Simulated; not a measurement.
An elementary step

Start structure (CH9NOSi, singlet), relaxed at PBE0-D4/def2-TZVP:

```json
{"atom": "Si1", "x (Å)": "-1.3539", "y (Å)": "0.6316", "z (Å)": "0.1377"}
{"atom": "N2", "x (Å)": "-0.3549", "y (Å)": "-0.6705", "z (Å)": "-0.3260"}
{"atom": "C3", "x (Å)": "0.6794", "y (Å)": "-0.6311", "z (Å)": "-1.3354"}
{"atom": "H4", "x (Å)": "-2.3838", "y (Å)": "0.0136", "z (Å)": "1.0156"}
{"atom": "H5", "x (Å)": "-1.9457", "y (Å)": "1.3166", "z (Å)": "-1.0361"}
{"atom": "O6", "x (Å)": "-0.5660", "y (Å)": "1.8666", "z (Å)": "0.8933"}
{"atom": "H7", "x (Å)": "1.5277", "y (Å)": "-0.4147", "z (Å)": "1.6242"}
{"atom": "H8", "x (Å)": "2.0814", "y (Å)": "-0.3611", "z (Å)": "2.1248"}
{"atom": "H9", "x (Å)": "-0.5121", "y (Å)": "-1.5768", "z (Å)": "0.0816"}
{"atom": "H10", "x (Å)": "1.6755", "y (Å)": "-0.8291", "z (Å)": "-0.9229"}
{"atom": "H11", "x (Å)": "0.4955", "y (Å)": "-1.3497", "z (Å)": "-2.1409"}
{"atom": "H12", "x (Å)": "0.7119", "y (Å)": "0.3624", "z (Å)": "-1.7885"}
{"atom": "H13", "x (Å)": "-0.0550", "y (Å)": "1.6421", "z (Å)": "1.6727"}
```

The step: CH₇NOSi ([CH3][NH][SiH2][OH]) + H₂ → CH₇NOSi ([CH3][NH2][SiH2][O]) + H₂; bonds formed: N2–H7, H8–H13; bonds broken: O6–H13, H7–H8. Basis: def2-TZVPP and def2-QZVPP; cores frozen in the correlated methods. Extrapolation: Hartree–Fock as exp(−7.88 √X), correlation as X^−2.97. Energies below are by CCSD(T) at an estimated basis limit (MP2 extrapolated from triple and quadruple zeta, plus CCSD(T) − MP2 in triple zeta).

What are the electronic barrier and the energy of the step, from the start structure to the end structure? (Judge from chemistry; the value comes from the calculation.)

The calculation gives: Barrier 193.7 kJ/mol; step energy 104.3 kJ/mol (uphill); reverse barrier, their difference, 89.4 kJ/mol. Barrier and step energy count from the start structure, the reverse barrier from the end structure.

The saddle point: One imaginary mode of 1510i cm⁻¹.
| pair | start (Å) | saddle (Å) | end (Å) |
| --- | --- | --- | --- |
| N2–H7 | 2.72 | 1.16 | 1.02 |
| H8–H13 | 2.96 | 1.06 | 0.76 |
| O6–H13 | 0.96 | 1.20 | 2.34 |
| H7–H8 | 0.75 | 1.24 | 2.45 |

Zero-point energy (harmonic, PBE0-D4): ZPE is 257.2 kJ/mol at the start and 260.8 kJ/mol at the saddle, so the barrier goes from 193.7 to 197.3 kJ/mol.

No T1 diagnostic of these runs exceeds 0.014.

Labels in which every atom is bracketed show which atoms are joined, not bond orders.

For scale, one of the runs: CCSD(T)/def2-TZVPP, 261 basis functions, launched by `dft run in.yaml --threads 4 --pin off --events-out ev --progress --plain --max-ram 9574MiB`. Time: 2.8 min of wall clock on 4 CPU threads of an Arm Neoverse V1; the host was shared. Peak host memory: 6.3 GiB.
